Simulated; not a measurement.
Gas-phase electronic energies from the program, PBE0-D4/def2-TZVP geometries. CCSD(T)/CBS is the MP2 limit (def2-TZVPP, def2-QZVPP) plus CCSD(T) − MP2 in def2-TZVPP, frozen cores. DFT in def2-TZVPP. B3LYP here is the variant with VWN-RPA as its local correlation; programs differ in this. For Ge outer-core shells are correlated without core-valence functions, which leaves a few kJ/mol of doubt a bond. Scalar relativity is left out up to krypton. Each species was taken in one conformer, which may not be the lowest.

Consider the formal exchange of groups at a Ge–C bond: `N[CH]([SiH3])[GeH3]` + `FC(S)S` → `S[CH](S)[GeH3]` + `NC(F)[SiH3]`.

`N[CH]([SiH3])[GeH3]`:

```xyz
13

N    -0.443   -1.457    0.621
C     0.357   -0.292    0.251
Si    0.457   -0.166   -1.622
Ge   -0.504    1.318    0.994
H    -0.509   -1.565    1.626
H    -0.051   -2.313    0.248
H     1.388   -0.297    0.642
H    -0.878    0.112   -2.211
H     0.962   -1.455   -2.178
H     1.401    0.920   -2.000
H    -0.746    1.076    2.498
H    -1.851    1.580    0.305
H     0.416    2.540    0.826
```

`FC(S)S`:

Cartesian coordinates in Å:
```
F -0.756 -0.146 -1.539
C -0.146 -0.199 -0.314
S 0.714 1.327 0.075
S -1.477 -0.476 0.889
H 0.550 -1.038 -0.329
H 1.770 1.102 -0.729
H -0.655 -0.568 1.946
```

`S[CH](S)[GeH3]`:

Cartesian coordinates in Å:
```
S -1.132 -1.720 0.311
C 0.205 -0.525 0.214
S 0.563 0.101 1.882
Ge -0.362 0.943 -0.986
H -0.491 -2.636 1.062
H 1.091 -1.004 -0.202
H 1.594 0.898 1.543
H -1.687 1.511 -0.464
H -0.520 0.421 -2.424
H 0.740 2.012 -0.936
```

`NC(F)[SiH3]`:

Z-matrix (Å, degrees):
```
C
F 1 1.424
Si 1 1.905 2 107.5
N 1 1.404 2 112.9 3 -123.3
H 1 1.095 2 104.9 3 118.2
H 3 1.484 1 110.0 2 45.0
H 3 1.488 1 108.0 2 -75.0
H 3 1.485 1 109.4 2 165.8
H 4 1.010 1 113.5 2 64.1
H 4 1.011 1 113.8 2 -62.9
```

```tsv
level	ΔE (kJ/mol)	difference from CCSD(T)/CBS
PBE-D4	-31.4	0.5
r2SCAN-D4	-31.5	0.4
PBE0-D4	-31.2	0.7
B3LYP-D4	-33.5	-1.6
ωB97X-V	-32.1	-0.2
ωB97M-V	-31.3	0.6
PBE	-31.6	0.3
r2SCAN	-31.7	0.2
PBE0	-31.4	0.5
HF/def2-TZVPP	-34.4	-2.5
SCS-MP2/def2-TZVPP	-33.2	-1.3
CCSD/def2-TZVPP	-30.6	1.3
CCSD(T)/def2-TZVPP	-30.6	1.3
HF/def2-QZVPP	-34.3	-2.4
MP2/def2-QZVPP	-34.5	-2.6
CCSD/CBS(def2)	-31.9	0.0
CCSD(T)/CBS	-31.9	0
```

Largest T1 diagnostic among the species: 0.012.

CCSD(T)/CBS has its own doubt, a few kJ/mol and more with outer-core shells, so smaller differences from it don't rank the levels.

Wall-clock times of runs on species here (7 to 13 atoms): PBE-D4/def2-TZVPP single point (4 runs), 2.8 to 3.3 s each; B3LYP-D4/def2-TZVPP single point (4 runs), 4.7 to 6.5 s each; wB97X-V/def2-TZVPP single point (4 runs), 9 to 11 s each; wB97M-V/def2-TZVPP single point (4 runs), 13 to 16 s each; PBE0-D4/def2-TZVP relaxation (4 runs), 29 to 32 s each; CCSD(T)/def2-TZVPP single point (4 runs), 66 s to 3.4 min each. They ran on 2 to 4 threads of Arm Neoverse V1 or Intel Xeon Platinum 8259CL. The hosts were shared with other jobs. The program was a development build.
